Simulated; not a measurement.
All-electron atom: the francium ion Fr66+ in [Ar] 3d3.

Calculated with a radial shooting solver on a logarithmic mesh with Libxc functionals: scalar-relativistic Kohn-Sham, LDA (Slater exchange, VWN5 correlation), spin-polarised, spherical densities, finite nucleus; open shells are filled with parallel spins first (spin-orbit coupling, left out, can overturn this in heavy ions); Fermi nuclear charge, rms radius 5.6951 fm.

Energy parts (eV):
total: -531455.47
kinetic: 627738.78
electron-nucleus: -1213680.74
Hartree: 60676.36
exchange-correlation: -6189.87

Orbitals (lengths in bohr, moments of r in powers of bohr):
orbital  occ.  eigenvalue (eV)      <r>
1s up       1        -106301.9  0.01481
1s down     1        -106301.2  0.01481
2s up       1        -23477.57  0.06191
2s down     1        -23458.29  0.06188
2p up       3        -20642.84  0.05678
2p down     3        -20626.49  0.05674
3s up       1        -8988.338   0.1530
3s down     1        -8965.651   0.1532
3p up       3        -8172.337   0.1536
3p down     3        -8149.995   0.1538
3d up       3        -7518.014   0.1371
3d down     0        -7490.263   0.1373
4s up       0        -4651.848   0.2913
4s down     0        -4643.623   0.2917
4p up       0        -4328.496   0.2983
4p down     0        -4320.563   0.2988

The highest occupied level is 3d up at -7518.0 eV. The electron density at the nucleus is 4.419e+06 e/bohr^3 (large components only). The spin density at the nucleus is -151.6 e/bohr^3 (1s -37.0, 2s -364.0, 3s 249.4). For comparison, the ionisation energy in NIST's Atomic Spectra Database is 7670 eV (theoretical). In exact Kohn-Sham theory the highest level is minus the ionisation energy, but local and semilocal functionals leave it too shallow, through self-interaction and a potential that decays too fast; potentials with the right tail come closer.

The calculation behind this took 0.14 s of wall time on one thread (processor not recorded).
